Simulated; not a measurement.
Values are calculated unless marked as measured or tabulated.
Problem. Isoelectronic series with 28 electrons, all held in the configuration [Ar] 3d8 4s2, which need not be the ground one along the series. Code: a radial shooting solver on a logarithmic mesh with Libxc functionals. Model: Dirac Kohn-Sham, PBEsol, spin-unpolarised, spherical densities, point nucleus; open shells are shared between the two j in proportion to 2j + 1. Total energies (hartree) and orbital eigenvalues (hartree):

ion,E (hartree),4s1/2,3d5/2,3d3/2
Ni,-1519.27757,-0.20808,-0.32358,-0.33238
Kr8+,-2763.53480,-5.31897,-8.99810,-9.05241
Ru16+,-4414.44180,-14.91946,-25.32895,-25.50747
Te24+,-6486.60788,-28.89788,-48.87466,-49.31609
Nd32+,-9001.1838,-47.39311,-79.55915,-80.48009
Er40+,-11986.6121,-70.64125,-117.3642,-119.0783
Os48+,-15480.9850,-98.97549,-162.2924,-165.2308
Po56+,-19536.0575,-132.8538,-214.3560,-219.0898
U64+,-24224.1640,-172.9126,-273.5711,-280.8352
Hs80+,-35981.4569,-275.7049,-413.5021,-428.8166
Lv88+,-43501.4275,-342.1489,-494.1936,-515.4849

Estimate the row of Fm72+.

Solution. E (hartree) -29650.9681; 4s1/2 -220.0662; 3d5/2 -339.9521; 3d3/2 -350.6710.

Timing: 12 timed runs behind this needed 0.08 to 0.1 s of wall time each (median 0.09 s), on one thread (processor not recorded).
